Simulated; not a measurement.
Values are calculated unless marked as measured or tabulated.
Q: Numerical settings for the dubnium ion Db+, [Rn] 5f14 6d2 7s2. Code: a radial shooting solver on a logarithmic mesh with Libxc functionals. Model: scalar-relativistic Kohn-Sham, r2SCAN, spin-polarised, spherical densities, finite nucleus; open shells are filled with parallel spins first (spin-orbit coupling, left out, can overturn this in heavy ions); meta-GGA in the generalised Kohn-Sham scheme; Fermi nuclear charge, rms radius 5.96 fm (estimated from 0.836 A^(1/3) + 0.57 fm). The defaults (mesh step 0.008 in ln r, mesh end at 40 bohr or more with all orbitals vanishing there, Anderson mixing 0.5 over 9 steps, residual threshold near 1e-9 with the energy settled to 1e-9 hartree or 1e-11 of itself, here a cap of 59 iterations) give E = -39452.894 hartree and 6d at -11.309 eV in 13 iterations. Run on one thread of a shared host, so times are rough (Intel(R) Xeon(R) Platinum 8559C): 0.34 s of CPU time, 0.34 s wall, 13 iterations on 2398 mesh points. One setting is changed at a time: mesh step in ln r 0.012; mesh step in ln r 0.03; mesh step in ln r 0.08; mesh end (bohr) 2; mesh end (bohr) 400; residual threshold 1e-16; residual threshold 0.01; mixing 0.2; linear mixing, mixing 0.5; linear mixing, mixing 0.05; mixing history 2; iteration cap 3. Which runs fail to converge, and which converge to a wrong energy?

A: Not converged within the cap: mesh step in ln r 0.08; residual threshold 1e-16; linear mixing, mixing 0.05; iteration cap 3. Settled on a wrong energy, with an occupied level pushed above zero by the early mesh end: mesh end (bohr) 2 (+19.8 hartree). Apart from these: no run marked as converged misses the energy by more than 1 mhartree.
